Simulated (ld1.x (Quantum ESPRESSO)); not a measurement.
**Configuration tests for N (Z = 7) (ultrasoft)**

N, ultrasoft, made with ld1.x (Quantum ESPRESSO) 7.5 (LDA (PZ), fully relativistic). Core [He], reference 2s2 2p2 (charge +1). Waves: 2s (bound): rcut 0.85, rcutus 0.95 bohr; 2s channel at -1.75 Ry: rcut 0.85, rcutus 0.95 bohr; 2p (bound): rcut 1.05, rcutus 1.25 bohr; 2p channel at 0.85 Ry: rcut 1.05, rcutus 1.25 bohr; 3d channel at -0.15 Ry: rcut 1.00, rcutus 1.15 bohr. Local part: all-electron potential smoothed inside 0.75 bohr (lloc = -1). Core correction: none. Augmentation charge: PSQ, radius 0.80 bohr.

Open shells are filled in proportion to 2j + 1 (rel_dist='average').

Energies are relative to the spin-unpolarised reference configuration 2s2 2p2; without spin polarisation the order of configurations can differ from experiment.

Its overlap operator is not positive definite in a basis up to 400 Ry (lowest eigenvalue d3/2 -0.54, d5/2 -0.67), so the file is unfit for use: the generalised eigenproblem breaks down once the basis is large enough, and its test numbers describe a broken file.

```tsv
valence configuration	charge	ΔE all-electron (eV)	error AE − PS (meV)
2s2 2p3	0	-13.732	+4.1
2s2 2p1	+2	28.970	+21
2s2 2p0	+3	76.135	+185
2s1 2p3	+1	11.453	+16
2s0 2p5	0	8.721	+71
2s1 2p0	+4	153.608	+516
2s2 2p3.3	-0.3	-15.397	+5.2
```

Levels in the configuration 2s0 2p5:

| level | all-electron (eV) | pseudo (eV) |
| --- | --- | --- |
| 2p j=1/2 | -8.018 | -8.022 |
| 2p j=3/2 | -7.999 | -8.003 |

The ghost test of this file was not conclusive.

The run behind this took 0.95 s of wall time on one thread (processor not recorded).
